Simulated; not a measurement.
All-electron atom: Hg3+ in [Xe] 4f14 5d9. Method: scalar-relativistic Kohn-Sham, PBE, spin-polarised, spherical densities, point nucleus; open shells are filled with parallel spins first (spin-orbit coupling, left out, can overturn this in heavy ions); computed with a radial shooting solver on a logarithmic mesh with Libxc functionals.

Local quantities along the radius. ELF = 1/(1 + alpha^2) is the electron localisation function; alpha = (tau - tau_W)/tau_unif compares the Pauli kinetic energy density with that of the uniform gas (summed over spins); s = |grad rho|/(2 (3 pi^2)^(1/3) rho^(4/3)) is the reduced gradient. tau is taken from the large components.

| r (bohr) | ELF | alpha | s |
|---|---|---|---|
| 0.0009604 | 1.000 | 0.02229 | 0.9295 |
| 0.001109 | 0.999 | 0.02316 | 0.8637 |
| 0.001271 | 0.999 | 0.02417 | 0.8101 |
| 0.001468 | 0.999 | 0.02550 | 0.7615 |
| 0.001695 | 0.999 | 0.02716 | 0.7205 |
| 0.001942 | 0.999 | 0.02909 | 0.6881 |
| 0.002243 | 0.999 | 0.03166 | 0.6601 |
| 0.00259 | 0.999 | 0.03491 | 0.6381 |
| 0.002967 | 0.999 | 0.03881 | 0.6223 |
| 0.003427 | 0.998 | 0.04413 | 0.6110 |
| 0.003957 | 0.997 | 0.05112 | 0.6048 |
| 0.004534 | 0.996 | 0.05987 | 0.6037 |
| 0.005236 | 0.995 | 0.07241 | 0.6077 |
| 0.006047 | 0.992 | 0.08987 | 0.6168 |
| 0.006928 | 0.987 | 0.1131 | 0.6302 |
| 0.008001 | 0.978 | 0.1487 | 0.6493 |
| 0.009241 | 0.961 | 0.2018 | 0.6724 |
| 0.01059 | 0.929 | 0.2771 | 0.6963 |
| 0.01223 | 0.864 | 0.3973 | 0.7193 |
| 0.01412 | 0.750 | 0.5770 | 0.7319 |
| 0.01618 | 0.603 | 0.8116 | 0.7222 |
| 0.01868 | 0.450 | 1.105 | 0.6737 |
| 0.02158 | 0.354 | 1.350 | 0.5786 |
| 0.02472 | 0.334 | 1.412 | 0.4620 |
| 0.02855 | 0.387 | 1.259 | 0.3511 |
| 0.03297 | 0.502 | 0.9970 | 0.2894 |
| 0.03777 | 0.623 | 0.7773 | 0.2827 |
| 0.04362 | 0.714 | 0.6335 | 0.3161 |
| 0.05038 | 0.742 | 0.5893 | 0.3730 |
| 0.05772 | 0.706 | 0.6457 | 0.4321 |
| 0.06666 | 0.591 | 0.8321 | 0.4761 |
| 0.07698 | 0.436 | 1.137 | 0.4619 |
| 0.0882 | 0.351 | 1.359 | 0.3727 |
| 0.1019 | 0.386 | 1.261 | 0.2544 |
| 0.1176 | 0.528 | 0.9452 | 0.2083 |
| 0.1348 | 0.662 | 0.7147 | 0.2467 |
| 0.1557 | 0.716 | 0.6294 | 0.3387 |
| 0.1798 | 0.651 | 0.7321 | 0.4452 |
| 0.2059 | 0.465 | 1.073 | 0.5000 |
| 0.2378 | 0.294 | 1.549 | 0.4049 |
| 0.2747 | 0.328 | 1.430 | 0.2122 |
| 0.3147 | 0.519 | 0.9633 | 0.1543 |
| 0.3634 | 0.681 | 0.6844 | 0.2233 |
| 0.4197 | 0.716 | 0.6293 | 0.3413 |
| 0.4809 | 0.652 | 0.7306 | 0.4632 |
| 0.5554 | 0.492 | 1.016 | 0.5670 |
| 0.6414 | 0.338 | 1.398 | 0.5686 |
| 0.7348 | 0.326 | 1.436 | 0.4617 |
| 0.8486 | 0.467 | 1.069 | 0.3806 |
| 0.9801 | 0.624 | 0.7762 | 0.4105 |
| 1.123 | 0.675 | 0.6940 | 0.5036 |
| 1.297 | 0.637 | 0.7543 | 0.6398 |
| 1.498 | 0.534 | 0.9347 | 0.8138 |
| 1.716 | 0.399 | 1.226 | 1.032 |
| 1.982 | 0.252 | 1.722 | 1.364 |
| 2.288 | 0.132 | 2.567 | 1.878 |
| 2.622 | 0.058 | 4.023 | 2.667 |
| 3.028 | 0.019 | 7.184 | 4.123 |
| 3.497 | 0.005 | 14.75 | 6.905 |
| 4.006 | 0.001 | 34.09 | 12.19 |
| 4.627 | 0.000 | 100.5 | 24.45 |

On this mesh the ELF has minima near r = 0.025, 0.088, 0.24, 0.73 bohr, which separate the shells, and maxima near 0.050 (0.74), 0.16 (0.72), 0.42 (0.72), 1.1 (0.67).

Timing: the calculation behind this took 0.39 s of wall time on one thread of Arm Neoverse N1. The host was shared, so the time is rough.
